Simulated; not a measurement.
Species: NO, charge -1, multiplicity 3. 
Geometry from a B3LYP-D3(BJ)/def2-TZVP optimisation:
```
N
O 1 1.2666
```
Charge -1, spin multiplicity 3.

Basis-set convergence of Hartree-Fock and CCSD correlation energies (hartree) with the program. Conventions: valence correlation only, UHF/UKS for unpaired electrons, spin-orbit terms neglected. No relativistic terms. This anion needs diffuse functions, which these sets lack.

| basis | functions | E(HF) | E(corr, CCSD) |
|---|---|---|---|
| def2-SVP | 28 | -129.10757 | -0.31710 |
| def2-TZVPP | 62 | -129.28309 | -0.40654 |
| def2-QZVPP | 114 | ___ | ___ |

Problem. What belongs in the gaps?

Solution. 
- def2-QZVPP, E(HF): -129.29130
- def2-QZVPP, E(corr, CCSD): -0.43644
